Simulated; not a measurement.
Ionisation ladder of polonium, from Po44+ to Po65+. Each ion is in the ground configuration listed by NIST, and IE = E(next ion) - E(this ion). All-electron calculation, scalar-relativistic Kohn-Sham, exchange-only LDA, spin-polarised, spherical densities, point nucleus; open shells are filled with parallel spins first (spin-orbit coupling, left out, can overturn this in heavy ions). Program: a radial shooting solver on a logarithmic mesh with Libxc functionals.

species      configuration  E (hartree)  IE, Delta-SCF (eV)  -e(HOMO) (eV)     HOMO  <r> HOMO (bohr)  IE, NIST (eV)       kind  error (eV)
Po44+             [Kr] 4d4  -20894.4318              2265.2         2234.4    4d up            0.351           2281     theory       -15.8
Po45+             [Kr] 4d3  -20811.1870              2329.8         2298.8    4d up            0.349           2345     theory       -15.2
Po46+             [Kr] 4d2  -20725.5674              2394.8         2363.6    4d up            0.347           2414     theory       -19.2
Po47+             [Kr] 4d1  -20637.5601              2460.1         2428.7    4d up            0.345           2480     theory       -19.9
Po48+                 [Kr]  -20547.1547              2791.6         2761.2       4p            0.346           2740     theory       +51.6
Po49+    [Ar] 3d10 4s2 4p5  -20444.5649              2855.9         2825.7  4p down            0.345           2803     theory       +52.9
Po50+    [Ar] 3d10 4s2 4p4  -20339.6119              2919.4         2889.7  4p down            0.343           2873     theory       +46.4
Po51+    [Ar] 3d10 4s2 4p3  -20232.3263              3001.0         2969.8    4p up            0.341           2938     theory       +63.0
Po52+    [Ar] 3d10 4s2 4p2  -20122.0417              3066.8         3035.8    4p up            0.340           3194     theory      -127.2
Po53+    [Ar] 3d10 4s2 4p1  -20009.3399              3131.7         3101.3    4p up            0.338           3268     theory      -136.3
Po54+        [Ar] 3d10 4s2  -19894.2516              3464.7         3434.9       4s            0.326           3450     theory       +14.7
Po55+        [Ar] 3d10 4s1  -19766.9250              3539.1         3509.0    4s up            0.325           3524  semi-emp.       +14.9
Po56+            [Ar] 3d10  -19636.8645              5833.5         5762.2       3d            0.150           5785     theory       +48.5
Po57+             [Ar] 3d9  -19422.4878              5983.6         5911.8  3d down            0.149           5930     theory       +53.6
Po58+             [Ar] 3d8  -19202.5950              6134.6         6062.4  3d down            0.148           6084     theory       +50.6
Po59+             [Ar] 3d7  -18977.1513              6286.5         6213.9  3d down            0.147           6248     theory       +38.5
Po60+             [Ar] 3d6  -18746.1275              6438.9         6366.1  3d down            0.146           6405     theory       +33.9
Po61+             [Ar] 3d5  -18509.5030              6635.6         6560.3    3d up            0.145           6557     theory       +78.6
Po62+             [Ar] 3d4  -18265.6483              6793.8         6718.0    3d up            0.144           6856     theory       -62.2
Po63+             [Ar] 3d3  -18015.9790              6953.0         6876.7    3d up            0.143           7015     theory       -62.0
Po64+             [Ar] 3d2  -17760.4611              7112.9         7036.3    3d up            0.142           7191     theory       -78.1
Po65+             [Ar] 3d1  -17499.0668              7273.3         7196.5    3d up            0.141           7350     theory       -76.7

Reference values: NIST Atomic Spectra Database (exp. = measured, semi-emp. = semi-empirical, theory = theoretical value adopted there). Errors are taken from the NIST values before rounding. The ionisation energy per charge of the ion left behind rises most, in proportion, at Po56+ ([Ar] 3d10), from 63.199 to 102.34 eV. Open shells are spherical and high-spin; term and fine-structure splittings are not resolved. Spin-orbit splitting is averaged out at the scalar-relativistic level.

Timing: 23 timed runs behind this took 0.12 to 0.21 s of wall time each (median 0.17 s), on one thread (processor not recorded).
